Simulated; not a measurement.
Program: an electronic-structure code. Geometries: PBE0-D4/def2-TZVP. ΔE: electronic, gas phase. CCSD(T)/CBS adds triple-zeta CCSD(T) − MP2 to the extrapolated MP2 energy (def2 sets, frozen cores). DFT in def2-TZVPP. B3LYP here is the variant with VWN-RPA as its local correlation; programs differ in this. Elements past krypton have def2 core potentials. For Te outer-core shells are correlated without core-valence functions, which leaves a few kJ/mol of doubt a bond. One conformer a species, not always the lowest.

Consider the redistribution: `O[Si](F)(Cl)[TeH]` + `CNB(C)N` → `CN[Si](O)(F)Cl` + `CB(N)[TeH]`.

`O[Si](F)(Cl)[TeH]`:

```xyz
7

O     1.754    0.166   -0.141
Si    0.162    0.426    0.033
F    -0.064    1.900   -0.490
Cl   -0.415    0.398    1.988
Te   -1.115   -1.231   -1.286
H     2.121   -0.645    0.216
H    -2.442   -1.015   -0.320
```

`CNB(C)N`:

Cartesian coordinates in Å:
```
C 1.319 -0.619 -1.275
N 0.355 0.385 -0.912
B -0.460 0.409 0.245
C -0.384 -0.747 1.324
N -1.360 1.487 0.444
H 2.334 -0.211 -1.355
H 1.078 -1.100 -2.231
H 1.341 -1.399 -0.515
H 0.282 1.137 -1.578
H 0.621 -0.837 1.749
H -0.626 -1.722 0.889
H -1.074 -0.584 2.155
H -1.471 2.259 -0.190
H -1.954 1.541 1.250
```

`CN[Si](O)(F)Cl`:

Z-matrix (Å, degrees):
```
C
N 1 1.451
H 1 1.095 2 112.9
H 1 1.093 2 110.8 3 121.9
H 1 1.092 2 109.6 3 -119.8
Si 2 1.687 1 124.0 3 90.8
H 2 1.008 1 114.0 3 -63.4
F 6 1.587 2 105.6 1 -179.5
O 6 1.623 2 112.4 1 57.8
Cl 6 2.037 2 115.4 1 -61.4
H 9 0.959 6 116.3 2 49.2
```

`CB(N)[TeH]`:

Z-matrix (Å, degrees):
```
C
B 1 1.570
H 1 1.094 2 111.3
H 1 1.094 2 112.4 3 120.9
H 1 1.094 2 111.2 3 -118.3
N 2 1.391 1 122.2 3 -121.2
Te 2 2.186 1 117.5 3 58.8
H 6 1.005 2 124.4 1 -180.0
H 6 1.007 2 121.7 1 -0.0
H 7 1.659 2 94.9 1 180.0
```

```csv
level,ΔE (eV)
r2SCAN-D4,0.19
ωB97X-V,0.17
ωB97M-V,0.18
PBE,0.26
B3LYP,0.21
MP2/def2-TZVPP,0.10
HF/def2-QZVPP,0.09
HF/CBS(def2),0.10
```

Task: What does CCSD(T)/CBS give? (An estimate is asked.)

Result: The calculation gave: +0.13 eV. The listed levels differ from it by 0.06, 0.04, 0.05, 0.13, 0.08, -0.03, -0.04, -0.03 eV.

Largest T1 diagnostic among the species: 0.011.

From PBE to PBE0 (25 % exact exchange), in def2-TZVPP and without D4, ΔE moves by −0.04 eV.

CCSD(T)/CBS has its own doubt, a few kJ/mol and more with outer-core shells, so smaller differences from it don't rank the levels.

Wall-clock times of runs on species here (7 to 14 atoms): PBE0-D4/def2-TZVPP single point (4 runs), 1.6 to 5.5 s each; wB97X-V/def2-TZVPP single point (4 runs), 3.8 to 9.5 s each; B97M-V/def2-TZVPP single point, 9.5 s; MP2/def2-QZVPP single point (4 runs), 12 to 29 s each; PBE0-D4/def2-TZVP relaxation (4 runs), 24 s to 2.3 min each; CCSD(T)/def2-TZVPP single point (4 runs), 66 s to 4.9 min each. They ran on 4 threads of various Arm Neoverse and Intel Xeon processors. The hosts were shared with other jobs. The program was a development build.
